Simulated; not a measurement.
Basis-set extrapolation for `C[B-]([OH2+])(Cl)Cl` (PBE0-D4/def2-TZVP geometry, frozen core). Multiplicity 1, RHF reference.

```
                       def2-TZVPP    def2-QZVPP
                 HF  -1059.506397  -1059.538018
    MP2 correlation     -0.927695     -1.006099
CCSD(T) correlation     -1.016650       not run
```

Energies in hartree. Use E(X) = E(∞) + A·exp(−7.88·√X) for Hartree–Fock and E(X) = E(∞) + B·X^(−2.97) for correlation, with X = 3 and 4, and add CCSD(T) minus MP2 of the smaller set to the MP2 limit.

Q: What is the CCSD(T) energy at the basis-set limit?

A: HF limit: -1059.538018 + (-0.031621) × 0.13774 = -1059.54237. MP2 limit: -1.006099 + (-0.078404) × 0.74074 = -1.06418. Higher-order term: -1.016650 − (-0.927695) = -0.08896. Total: -1060.69551 hartree, 108.2 kcal/mol below CCSD(T)/def2-TZVPP.

Wall times of runs on this molecule (10 atoms): PBE0-D4/def2-QZVPP single point, 4.1 s; PBE0-D4/def2-TZVP vibrational analysis, 65 s. They ran on one NVIDIA H100 GPU, with 2 threads of AMD EPYC 7R13. The hosts and some GPUs were shared, and the program was a development build.
